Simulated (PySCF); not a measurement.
Species: C7H10NS (charge +1).
SMILES with atom numbers: `[CH3:1][n+:2]1[cH:3][s:4][c:5]([CH:6]2[CH2:7][CH2:8]2)[cH:9]1`

NICS = −σ at a ghost point: NICS(0) at the centroid of the ring atoms, NICS(1) 1 Å to either side along the normal of their mean plane, zz for the tensor component along that normal. Level: GIAO PBE0/pcSseg-1 (PySCF, non-relativistic, gas phase) on the GFN2-xTB geometry, one conformer.

Ring bond lengths (Å), with Mayer bond orders in brackets: N2–C3 1.318 (1.37), C3–S4 1.690 (1.26), S4–C5 1.741 (1.21), C5–C9 1.365 (1.47), C9–N2 1.361 (1.04); C6–C7 1.517 (0.91), C7–C8 1.483 (0.96), C8–C6 1.515 (0.91).

Q: What do the NICS probes read (ppm)?

A: 
| ring | type | NICS(0) | NICS(1), two faces | NICS(1)zz, two faces | rms pucker (Å) | centre to ring atoms, mean (Å) |
| --- | --- | --- | --- | --- | --- | --- |
| N2–C3–S4–C5–C9 | 5-membered ring with N and S; formal bonds all aromatic | -12.1 | -10.2 / -10.2 | -22.9 / -22.7 | 0.00 | 1.27 |
| C6–C7–C8 | 3-membered carbocycle; formal bonds all single | -42.2 | -7.7 / -7.4 | -23.6 / -24.6 | 0.00 | 0.87 |

Q: What can be read from them?

A: 
- N2–C3–S4–C5–C9: mean NICS(1)zz -22.8 ppm, shielded, aromatic by this magnetic criterion (flat ring, no four-coordinate atom).
- C6–C7–C8: mean NICS(1)zz -24.1 ppm, shielded. C6, C7, C8 have four or more neighbours; no verdict on aromaticity is drawn. NICS(0) lies 35 ppm below the mean NICS(1).

Q: And the bond-length index? HOMA takes Krygowski's 1993 parameters.

A: 
- N2–C3–S4–C5–C9: HOMA 0.87; the largest term is that of S4–C5, α(R − Ropt)² = 0.39. The geometric and the magnetic index point the same way.

Q: What is the mean of the two in-plane components of NICS at the second NICS(1) probe listed for ring C6–C7–C8, 1 Å off the ring?

A: The isotropic value is a third of the trace: (3 × -7.4 − (-24.6))/2 = 1.2 ppm.

The values belong to the conformer `[CH3:1][n+:2]1[cH:3][s:4][c:5]([CH:6]2[CH2:7][CH2:8]2)[cH:9]1`: S4–C5–C6–C7 36°.

The PBE0/pcSseg-1 NMR shielding run behind this (19 atoms in its input) needed 30 s on one thread of Arm Neoverse V2, with a peak memory of 0.9 GiB. The machine was shared with other jobs.
